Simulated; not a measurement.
Reaction (ligand exchange at the Al–C bond): `C=[C]([AlH2])SC` + `C=C=N` → `C=C=[N][AlH2]` + `C=CSC`

Gas-phase electronic energies from the program, PBE0-D4/def2-TZVP geometries. CBS: MP2 limit from def2 TZ/QZ plus the TZ coupled-cluster correction, frozen cores. This one scheme is used for every species. DFT in def2-TZVPP. Each species was taken in one conformer, which may not be the lowest.

```tsv
level	ΔE (kJ/mol)
BLYP-D4	-111.6
PBE0-D4	-106.1
BHLYP-D4	-117.4
MP2/def2-SVP	-118.8
```

Problem. What does CCSD(T)/CBS give? (An estimate is asked.)

Solution. The program gave: -107.3 kJ/mol. The listed levels differ from it by -4.3, 1.2, -10.1, -11.5 kJ/mol.

Largest T1 diagnostic among the species: 0.015.

The D4 term adds +7.4 kJ/mol with B3LYP and +3.9 kJ/mol with PBE0; it sums over pairs of atoms, weighted by their polarisabilities, and B3LYP, whose exchange is more repulsive, gets the larger term. In def2-TZVPP, CCSD(T) changes the Hartree–Fock value by +22.8 kJ/mol (the triples alone add +3.8 kJ/mol) and MP2 changes it by +17.5 kJ/mol.

B3LYP here is the variant with VWN-RPA as its local correlation; programs differ in this.

CCSD(T)/CBS has its own doubt, a few kJ/mol and more with outer-core shells, so smaller differences from it don't rank the levels.

Wall times of runs on species here (6 to 12 atoms): BLYP-D4/def2-TZVPP single point (4 runs), 0.5 to 2.6 s each; PBE0-D4/def2-TZVP vibrational analysis (4 runs), 15 s to 3.4 min each. They ran on 2 to 4 threads of Arm Neoverse V2 (where recorded). Some hosts were shared, and the program was a development build.
